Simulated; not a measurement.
The same carbene extrusion along the group B, Ga, In.

Isolated molecules relaxed with PBE0-D4/def2-TZVP; ΔE leaves out vibrations. CCSD(T)/CBS adds triple-zeta CCSD(T) − MP2 to the extrapolated MP2 energy (def2 sets, frozen cores). This one scheme is used for every species. DFT in def2-TZVPP. Triplets are unrestricted, without spin–orbit coupling. Elements past krypton have def2 core potentials. For Ga, In outer-core shells are correlated without core-valence functions, which leaves a few kJ/mol of doubt a bond. Scalar relativity is left out up to krypton. Each species was taken in one conformer, which may not be the lowest.

```csv
reaction,PBE-D4 (kJ/mol),CCSD(T)/CBS(def2) (kJ/mol)
`C=CB(C)Cl` → `C=CBCl` + `[CH2]` (triplet),491,484
`C=[CH][Ga]([CH3])[Cl]` → `C=[CH][GaH][Cl]` + `[CH2]` (triplet),482,480
`C=[CH][In]([CH3])[Cl]` → `C=[CH][InH][Cl]` + `[CH2]` (triplet),470,469
```

Largest T1 diagnostic: 0.013, for `C=[CH][InH][Cl]`.

Wall-clock times of runs on species here: PBE0-D4/def2-TZVP vibrational analysis (6 runs), 1.9 s to 4.6 min each. They ran on 2 to 4 threads of various AMD EPYC and Arm Neoverse processors (where recorded). Some shared hosts; development build.
